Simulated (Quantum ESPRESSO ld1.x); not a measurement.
Input file for ld1.x (Quantum ESPRESSO 7.5):

```
 &input
    atom='Np',
    iswitch=1,
    rel=2,
    dft='PW91',
    config='[Rn] 5f4 7s2',
    rel_dist='average',
    verbosity='high',
    lsmall=.true.,
    prefix='ld1',
    max_out_wfc=37,
    file_charge='ld1.rho',
 /
```

Command: `OMP_NUM_THREADS=1 ld1.x < ld1.in > ld1.out`

It prints (banner and zero overlaps left out):

```
     Program LD1 v.7.5 starts

     --------------------------- All-electron run ----------------------------

     dirac relativistic calculation

     atomic number is 93.00
     dft =PW91   lsd =0 sic =0 latt =0  beta=0.20 tr2=1.0E-14
     Exchange-correlation= PW91
                           (   1   4   2   2   0   0   0)
     mesh =2143 r(mesh) =  99.82319 a.u. xmin = -8.00 dx = 0.00800
     1 Ry =  13.60569312 eV, c = 137.03599908

     n l j   nl                  e(Ry)          e(Ha)          e(eV)
     Spin orbit split results
     1 0 0.5 1S 1( 2.00)   -8743.018744009   -4371.509372004-118954.8299996
     2 0 0.5 2S 1( 2.00)   -1639.990795485    -819.995397743 -22313.2114879
     2 1 0.5 2P 1( 2.00)   -1581.524912957    -790.762456479 -21517.7426321
     2 1 1.5 2P 1( 4.00)   -1284.364319167    -642.182159584 -17474.6667847
     3 0 0.5 3S 1( 2.00)    -415.895326274    -207.947663137  -5658.5441806
     3 1 0.5 3P 1( 2.00)    -389.412898864    -194.706449432  -5298.2324001
     3 1 1.5 3P 1( 4.00)    -320.742782725    -160.371391363  -4363.9278732
     4 0 0.5 4S 1( 2.00)    -107.123974885     -53.561987442  -1457.4959284
     4 1 0.5 4P 1( 2.00)     -95.172100676     -47.586050338  -1294.8823957
     4 1 1.5 4P 1( 4.00)     -77.169395475     -38.584697737  -1049.9431133
     3 2 1.5 3D 1( 4.00)    -279.163035751    -139.581517875  -3798.2065957
     3 2 2.5 3D 1( 6.00)    -265.324883563    -132.662441782  -3609.9289437
     5 0 0.5 5S 1( 2.00)     -24.400102412     -12.200051206   -331.9803056
     5 1 0.5 5P 1( 2.00)     -19.728023297      -9.864011648   -268.4134309
     5 1 1.5 5P 1( 4.00)     -15.408171012      -7.704085506   -209.6388464
     4 2 1.5 4D 1( 4.00)     -58.243851749     -29.121925875   -792.4479732
     4 2 2.5 4D 1( 6.00)     -54.946704863     -27.473352431   -747.5880045
     6 0 0.5 6S 1( 2.00)      -4.210310720      -2.105155360    -57.2841956
     5 2 1.5 5D 1( 4.00)      -8.590025717      -4.295012858   -116.8732538
     5 2 2.5 5D 1( 6.00)      -7.947899747      -3.973949873   -108.1366849
     4 3 2.5 4F 1( 6.00)     -30.062737034     -15.031368517   -409.0243745
     4 3 3.5 4F 1( 8.00)     -29.195448824     -14.597724412   -397.2243173
     6 1 0.5 6P 1( 2.00)      -2.849432907      -1.424716454    -38.7685097
     6 1 1.5 6P 1( 4.00)      -2.135814503      -1.067907251    -29.0592367
     5 3 2.5 5F 1( 1.71)      -0.895285079      -0.447642539    -12.1809740
     5 3 3.5 5F 1( 2.29)      -0.823319059      -0.411659530    -11.2018265
     7 0 0.5 7S 1( 2.00)      -0.744357011      -0.372178505    -10.1274931
     Averaged results
     1 0     1S 1( 2.00)   -8743.018744009   -4371.509372004-118954.8299996
     2 0     2S 1( 2.00)   -1639.990795485    -819.995397743 -22313.2114879
     2 1     2P 1( 6.00)   -1383.417850431    -691.708925215 -18822.3587338
     3 0     3S 1( 2.00)    -415.895326274    -207.947663137  -5658.5441806
     3 1     3P 1( 6.00)    -343.632821438    -171.816410719  -4675.3627155
     4 0     4S 1( 2.00)    -107.123974885     -53.561987442  -1457.4959284
     4 1     4P 1( 6.00)     -83.170297208     -41.585148604  -1131.5895408
     3 2     3D 1(10.00)    -270.860144438    -135.430072219  -3685.2400045
     5 0     5S 1( 2.00)     -24.400102412     -12.200051206   -331.9803056
     5 1     5P 1( 6.00)     -16.848121774      -8.424060887   -229.2303746
     4 2     4D 1(10.00)     -56.265563617     -28.132781809   -765.5319920
     6 0     6S 1( 2.00)      -4.210310720      -2.105155360    -57.2841956
     5 2     5D 1(10.00)      -8.204750135      -4.102375067   -111.6313125
     4 3     4F 1(14.00)     -29.567143771     -14.783571886   -402.2814847
     6 1     6P 1( 6.00)      -2.373687304      -1.186843652    -32.2956610
     5 3     5F 1( 4.00)      -0.854161639      -0.427080820    -11.6214611
     7 0     7S 1( 2.00)      -0.744357011      -0.372178505    -10.1274931

     final scf error:  6.0E-15 reached in  25 iterations

     Etot =  -57763.102679 Ry,  -28881.551340 Ha, -785907.048886 eV

     Ekin =   71333.724048 Ry,   35666.862024 Ha,  970544.758714 eV
     Encl = -149562.825944 Ry,  -74781.412972 Ha,-2034905.912408 eV
     Eh   =   21447.034553 Ry,   10723.517277 Ha,  291801.770530 eV
     Exc  =    -981.035336 Ry,    -490.517668 Ha,  -13347.665721 eV

     normalization and overlap integrals

     s(1S/1S) =  1.000000  <r> =   0.0134  <r2> =    0.0003  r(max) =   0.0079
     LC norm =  0.86900254 + SC norm =  0.13099746 =  1.00000000
     s(2S/2S) =  1.000000  <r> =   0.0555  <r2> =    0.0037  r(max) =   0.0476
     LC norm =  0.96907556 + SC norm =  0.03092444 =  1.00000000
     s(2P/2P) =  1.000000  <r> =   0.0449  <r2> =    0.0026  r(max) =   0.0346
     LC norm =  0.96896692 + SC norm =  0.03103308 =  1.00000000
     s(2P/2P) =  1.000000  <r> =   0.0553  <r2> =    0.0037  r(max) =   0.0429
     LC norm =  0.97389274 + SC norm =  0.02610726 =  1.00000000
     s(3S/3S) =  1.000000  <r> =   0.1447  <r2> =    0.0241  r(max) =   0.1347
     LC norm =  0.98937172 + SC norm =  0.01062828 =  1.00000000
     s(3P/3P) =  1.000000  <r> =   0.1359  <r2> =    0.0217  r(max) =   0.1244
     LC norm =  0.98942392 + SC norm =  0.01057608 =  1.00000000
     s(3P/3P) =  1.000000  <r> =   0.1546  <r2> =    0.0278  r(max) =   0.1425
     LC norm =  0.99087333 + SC norm =  0.00912667 =  1.00000000
     s(4S/4S) =  1.000000  <r> =   0.3143  <r2> =    0.1117  r(max) =   0.2998
     LC norm =  0.99612906 + SC norm =  0.00387094 =  1.00000000
     s(4P/4P) =  1.000000  <r> =   0.3125  <r2> =    0.1113  r(max) =   0.2951
     LC norm =  0.99623349 + SC norm =  0.00376651 =  1.00000000
     s(4P/4P) =  1.000000  <r> =   0.3493  <r2> =    0.1386  r(max) =   0.3300
     LC norm =  0.99679147 + SC norm =  0.00320853 =  1.00000000
     s(3D/3D) =  1.000000  <r> =   0.1332  <r2> =    0.0208  r(max) =   0.1103
     LC norm =  0.99098025 + SC norm =  0.00901975 =  1.00000000
     s(3D/3D) =  1.000000  <r> =   0.1387  <r2> =    0.0224  r(max) =   0.1148
     LC norm =  0.99133996 + SC norm =  0.00866004 =  1.00000000
     s(5S/5S) =  1.000000  <r> =   0.6532  <r2> =    0.4771  r(max) =   0.6209
     LC norm =  0.99874278 + SC norm =  0.00125722 =  1.00000000
     s(5P/5P) =  1.000000  <r> =   0.6789  <r2> =    0.5176  r(max) =   0.6411
     LC norm =  0.99883956 + SC norm =  0.00116044 =  1.00000000
     s(5P/5P) =  1.000000  <r> =   0.7581  <r2> =    0.6451  r(max) =   0.7113
     LC norm =  0.99903307 + SC norm =  0.00096693 =  1.00000000
     s(4D/4D) =  1.000000  <r> =   0.3456  <r2> =    0.1377  r(max) =   0.3171
     LC norm =  0.99700213 + SC norm =  0.00299787 =  1.00000000
     s(4D/4D) =  1.000000  <r> =   0.3566  <r2> =    0.1463  r(max) =   0.3274
     LC norm =  0.99713639 + SC norm =  0.00286361 =  1.00000000
     s(6S/6S) =  1.000000  <r> =   1.4368  <r2> =    2.3052  r(max) =   1.3171
     LC norm =  0.99969217 + SC norm =  0.00030783 =  1.00000000
     s(5D/5D) =  1.000000  <r> =   0.8466  <r2> =    0.8141  r(max) =   0.7644
     LC norm =  0.99922837 + SC norm =  0.00077163 =  1.00000000
     s(5D/5D) =  1.000000  <r> =   0.8746  <r2> =    0.8688  r(max) =   0.7893
     LC norm =  0.99927084 + SC norm =  0.00072916 =  1.00000000
     s(4F/4F) =  1.000000  <r> =   0.3448  <r2> =    0.1392  r(max) =   0.2790
     LC norm =  0.99747817 + SC norm =  0.00252183 =  1.00000000
     s(4F/4F) =  1.000000  <r> =   0.3502  <r2> =    0.1434  r(max) =   0.2835
     LC norm =  0.99753317 + SC norm =  0.00246683 =  1.00000000
     s(6P/6P) =  1.000000  <r> =   1.6032  <r2> =    2.8873  r(max) =   1.4382
     LC norm =  0.99975393 + SC norm =  0.00024607 =  1.00000000
     s(6P/6P) =  1.000000  <r> =   1.8386  <r2> =    3.8026  r(max) =   1.6346
     LC norm =  0.99981253 + SC norm =  0.00018747 =  1.00000000
     s(5F/5F) =  1.000000  <r> =   1.3678  <r2> =    2.3073  r(max) =   1.0115
     LC norm =  0.99966891 + SC norm =  0.00033109 =  1.00000000
     s(5F/5F) =  1.000000  <r> =   1.4093  <r2> =    2.4611  r(max) =   1.0278
     LC norm =  0.99968473 + SC norm =  0.00031527 =  1.00000000
     s(7S/7S) =  1.000000  <r> =   3.6291  <r2> =   14.7252  r(max) =   3.2265
     LC norm =  0.99995184 + SC norm =  0.00004816 =  1.00000000

     LC charge = 91.23115187 + SC charge =  0.76884813 = 92.00000000

     ------------------------ End of All-electron run ------------------------
```

Run on one thread of a shared host, so times are rough (Intel(R) Xeon(R) Processor @ 2.60GHz): 0.75 s of CPU time, 0.77 s wall, 25 iterations on 2143 mesh points.
